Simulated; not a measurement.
`C[CH](O)[SnH3]` + `CSCO` → `CS[CH2][SnH3]` + `CC(O)O`  (formal exchange of groups at the Sn–C bond)

Calculated with an electronic-structure code (gas phase, PBE0-D4/def2-TZVP geometries, no zero-point term in ΔE). CCSD(T)/CBS adds triple-zeta CCSD(T) − MP2 to the extrapolated MP2 energy (def2 sets, frozen cores). Functionals use def2-TZVPP. Elements past krypton have def2 core potentials. For Sn outer-core shells are correlated without core-valence functions, which leaves a few kJ/mol of doubt a bond. Each species was taken in one conformer, which may not be the lowest.

| level | ΔE (kcal/mol) |
| --- | --- |
| PBE0-D4 | -14.0 |
| PBE | -12.7 |
| HF/def2-TZVPP | -16.4 |
| MP2/def2-TZVPP | -15.6 |
| MP2/def2-QZVPP | -15.5 |
| HF/CBS(def2) | -16.3 |
| MP2/CBS(def2) | -15.4 |
| CCSD/CBS(def2) | -14.9 |

Task: What does CCSD(T)/CBS give? (Estimate.)

Result: The calculation gave: -14.7 kcal/mol. The listed levels differ from it by 0.7, 2.0, -1.7, -0.9, -0.8, -1.6, -0.7, -0.2 kcal/mol.

Largest T1 diagnostic among the species: 0.012.

From PBE to PBE0 (25 % exact exchange), in def2-TZVPP and without D4, ΔE moves by −1.4 kcal/mol. In def2-TZVPP, CCSD(T) changes the Hartree–Fock value by +1.5 kcal/mol (the triples alone add +0.2 kcal/mol) and MP2 changes it by +0.8 kcal/mol.

CCSD(T)/CBS has its own doubt, a few kJ/mol and more with outer-core shells, so smaller differences from it don't rank the levels.

Wall-clock times of runs on species here (10 to 12 atoms): PBE0-D4/def2-TZVPP single point (4 runs), 2.4 to 3.3 s each; CCSD(T)/def2-TZVPP single point (4 runs), 92 s to 3.6 min each. They ran on 2 to 4 threads of various AMD EPYC and Arm Neoverse processors. The hosts were shared, so the times are rough. The program was a development build.
